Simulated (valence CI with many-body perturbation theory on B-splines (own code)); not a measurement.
## Forbidden lines of Ts LXXXIV

Calculated by configuration interaction combined with many-body perturbation theory (CI+MBPT): six valence electrons over a frozen Dirac-Fock core [Ar] 3d10, a basis of 9 s, 9 p, 8 d, 6 f, 3 g, 1 h functions for each j, with the one-electron correlation potential Σ1, the two-electron term Σ2, the three-electron term Σ3, Breit, model QED; selected CI, second order for the rest, scaled by the run's own slope (own B-spline code, finite nucleus).

The last digits are not significant, and no measured levels were compared; by estimate large intervals hold to a few tenths of a per cent, small ones and those within an open d or f shell to about a per cent. Among the levels kept, up to 760 cm⁻¹ of a level comes from second order outside the variational space, and about a tenth of that is noise between levels of different J, which matters for small intervals. The start configuration was taken from a lighter ion of the sequence.

Lines 1 to 10 of 10 in falling wavelength, among levels below 10835 × 10³ cm⁻¹, chosen from the decays that carry over 1 % of a level's rate. Wavelengths and rates use the calculated energies. Electric multipoles are in the length gauge with retardation, E1 and E2 with the static RPA response of the core. M1 uses the relativistic operator with retardation. S is in atomic units (e²a₀⁴ for E2 and M2, e²a₀⁶ for E3), for M1 in squared Bohr magnetons. Weak lines are less certain than strong ones. Lines between different terms over intervals too small for the method are left out, as are lines whose strength nearly cancels. The highest levels of a list are the least certain.

Levels are named by their leading jj configuration (3d3/2^4 stands for four electrons in 3d with j = 3/2), which in mixed levels can hold well under half, so a name can repeat and another be missing.

```json
{"λ vac (Å)": "2062", "Upper": "(4s^2 4p1/2^2 4p3/2 4d3/2) J=0", "Lower": "(4s^2 4p1/2^2 4p3/2 4d3/2) J=2", "Type": "E2", "A (s⁻¹)": "6.67e-02", "S (a.u.)": "2.22e-03"}
{"λ vac (Å)": "730.3", "Upper": "(4s^2 4p1/2^2 4p3/2^2) J=0", "Lower": "(4s^2 4p1/2^2 4p3/2^2) J=2", "Type": "E2", "A (s⁻¹)": "1.36e+01", "S (a.u.)": "2.52e-03"}
{"λ vac (Å)": "61.04", "Upper": "(4s^2 4p1/2^2 4p3/2 4d5/2) J=4", "Lower": "(4s^2 4p1/2^2 4p3/2 4d3/2) J=3", "Type": "M1", "A (s⁻¹)": "4.80e+07", "S (a.u.)": "3.64e+00"}
{"λ vac (Å)": "38.08", "Upper": "(4s^2 4p1/2^2 4p3/2 4d3/2) J=0", "Lower": "(4s^2 4p1/2^2 4p3/2^2) J=2", "Type": "M2", "A (s⁻¹)": "6.97e-01", "S (a.u.)": "4.98e-11"}
{"λ vac (Å)": "10.22", "Upper": "(4s^2 4p1/2 4p3/2^3) J=1", "Lower": "(4s^2 4p1/2^2 4p3/2^2) J=0", "Type": "M1", "A (s⁻¹)": "4.47e+09", "S (a.u.)": "5.30e-01"}
{"λ vac (Å)": "10.16", "Upper": "(4s^2 4p1/2 4p3/2^3) J=2", "Lower": "(4s^2 4p1/2^2 4p3/2^2) J=0", "Type": "E2", "A (s⁻¹)": "1.72e+09", "S (a.u.)": "8.31e-04"}
{"λ vac (Å)": "10.08", "Upper": "(4s^2 4p1/2 4p3/2^3) J=1", "Lower": "(4s^2 4p1/2^2 4p3/2^2) J=2", "Type": "M1", "A (s⁻¹)": "1.16e+10", "S (a.u.)": "1.32e+00"}
{"λ vac (Å)": "10.08", "Upper": "(4s^2 4p1/2 4p3/2^3) J=1", "Lower": "(4s^2 4p1/2^2 4p3/2^2) J=2", "Type": "E2", "A (s⁻¹)": "4.26e+09", "S (a.u.)": "1.19e-03"}
{"λ vac (Å)": "10.02", "Upper": "(4s^2 4p1/2 4p3/2^3) J=2", "Lower": "(4s^2 4p1/2^2 4p3/2^2) J=2", "Type": "M1", "A (s⁻¹)": "6.96e+09", "S (a.u.)": "1.30e+00"}
{"λ vac (Å)": "10.02", "Upper": "(4s^2 4p1/2 4p3/2^3) J=2", "Lower": "(4s^2 4p1/2^2 4p3/2^2) J=2", "Type": "E2", "A (s⁻¹)": "6.17e+09", "S (a.u.)": "2.78e-03"}
```

Time and hardware: the calculation behind this took 15 min of wall time on one thread of Intel Xeon at 2.3 GHz. The host was shared, so the time is rough.
